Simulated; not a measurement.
`[F][GeH]1[CH2][O]1` + `[O]=[W]([OH])([F])([Cl])[Cl]` → `[OH][GeH]1[CH2][O]1` + `[O]=[W]([F])([F])([Cl])[Cl]` at 600 K and 1 bar (redistribution).

Gas-phase electronic energies from the program, PBE0-D4/def2-TZVP geometries. CBS: MP2 limit from def2 TZ/QZ plus the TZ coupled-cluster correction, frozen cores. def2 core potentials past Kr. For Ge, W outer-core shells are correlated without core-valence functions, which leaves a few kJ/mol of doubt a bond. Scalar relativity is left out up to krypton. One conformer a species, not always the lowest.

```
                       species  CCSD(T)/CBS energy (Eh)  H − E (kJ/mol)  S (J/(mol·K))
          `[F][GeH]1[CH2][O]1`              -2290.91779           149.1          366.4
`[O]=[W]([OH])([F])([Cl])[Cl]`              -1237.47719           120.4          479.6
         `[OH][GeH]1[CH2][O]1`              -2266.89182           184.1          385.6
 `[O]=[W]([F])([F])([Cl])[Cl]`              -1261.50180            86.2          458.2
```

H − E and S are ideal-gas, rigid-rotor, harmonic terms from PBE0-D4/def2-TZVP, for one conformer and one mirror image of each species. 1 Eh = 2625.50 kJ/mol, R = 8.31446 J/(mol·K).

By hand: ΔE, ΔH, ΔS and ΔG.

ΔE = (-2266.89182) + (-1261.50180) − (-2290.91779) − (-1237.47719) = 0.00136 Eh = 3.6 kJ/mol. Δ(H − E) = 184.1 + 86.2 − 149.1 − 120.4 = 0.8, so ΔH = 4.4 kJ/mol. ΔS = 385.6 + 458.2 − 366.4 − 479.6 = -2.2 J/(mol·K). ΔG = 4.4 − 600 × (-2.2)/1000 = 5.7 kJ/mol.

By hand: the equilibrium constant, and the temperature at which ΔG would vanish if ΔH and ΔS stayed fixed.

log₁₀ K = −ΔG/(RT ln 10) = -0.5. ΔH and −TΔS have one sign here, so there is no such temperature. One of them is within its doubt of zero, so this could turn.

The number of gas molecules stays the same, so ΔS is small and ΔH decides. The sign of ΔG lies within the doubt. A doubt of 5 kJ/mol in ΔE shifts log₁₀ K by 0.4 here. Other conformers and mirror images would add mixing entropy, several J/(mol·K) or more a flexible species. These are equilibria of isolated gas molecules and say nothing of rates. Largest T1 diagnostic: 0.021 (customary marks: 0.02 for closed shells, 0.045 for open ones).

Wall times of runs on species here (6 to 8 atoms): PBE0-D4/def2-TZVP relaxation (4 runs), 30 s to 2 min each; PBE0-D4/def2-TZVP vibrational analysis (4 runs), 1.8 to 2.5 min each. They ran on 2 to 4 threads of Arm Neoverse V1 or Arm Neoverse V2. The hosts were shared with other jobs. The program was a development build.
